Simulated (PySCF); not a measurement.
Species: Ge(NMe2)2H2, C4H14GeN2.
SMILES: `[H][Ge]([H])([N](C)C)[N](C)C`

The closed-shell ground state was solved at several levels (PySCF, density fitting, gas phase). Geometry: PBE0-D3(BJ)/def2-SVP, one conformer, isolated molecule. Relativistic effects, spin–orbit coupling among them, are left out although an element past zinc is present.

| level | basis functions | total energy (Eh) | HOMO (eV) | LUMO (eV) | gap (eV) | dipole (D) |
| --- | --- | --- | --- | --- | --- | --- |
| PBE/pcSseg-1 (pcSseg-2 on Ge) | 235 | -2346.6803 | -4.44 | -0.01 | 4.43 | 0.85 |
| B3LYP/pcSseg-1 (pcSseg-2 on Ge) | 235 | -2347.4167 | -5.51 | 0.54 | 6.05 | 0.83 |
| CAM-B3LYP/def2-SVPD | 270 | -2346.8765 | -7.13 | 1.02 | 8.15 | 0.72 |
| PBE0/pcSseg-1 (pcSseg-2 on Ge) | 235 | -2346.7647 | -5.71 | 0.81 | 6.52 | 0.86 |

Task: Estimate the row for PBE/pcJ-1 (pcSseg-1 on Ge), a basis of 343 functions; the other rows only guide the guess.

Result: Total energy -2346.4691 Eh, HOMO -4.41 eV, LUMO 0.00 eV, gap 4.41 eV, dipole 0.78 D.

Task: Over all these levels, which gives the widest orbital gap and which the narrowest?

Result: CAM-B3LYP/def2-SVPD (range-separated hybrid) has the widest, 8.15 eV, and PBE/pcJ-1 (pcSseg-1 on Ge) (GGA) the narrowest, 4.41 eV. Functional and basis both differ between the two, so the spread mixes both effects.

Task: In the pcSseg-1 (pcSseg-2 on Ge) basis, how does the gap go with the fixed share of exact exchange?

Result: PBE (0 %) 4.43 eV; B3LYP (20 %) 6.05 eV; PBE0 (25 %) 6.52 eV. Each rise in the share widens the gap here.

Task: How far do the dipole and the HOMO energy spread over the levels?

Result: The dipole runs from 0.72 to 0.86 D (mean 0.81 D) and the HOMO from -7.13 to -4.41 eV.

Wall time of the runs with 21 atoms in the input: B3LYP/pcSseg-1 Ge:pcSseg-2 NMR shielding, 26 s; PBE0/pcSseg-1 Ge:pcSseg-2 NMR shielding, 33 s; PBE/pcSseg-1 Ge:pcSseg-2 NMR shielding, 34 s; PBE/pcJ-1 Ge:pcSseg-1 indirect spin-spin coupling, 50 s; TDDFT CAM-B3LYP/def2-SVPD, 58 s. They ran on 2 threads of AMD EPYC 7B13. Each time covers all that its run computed. The hosts were shared with other jobs.
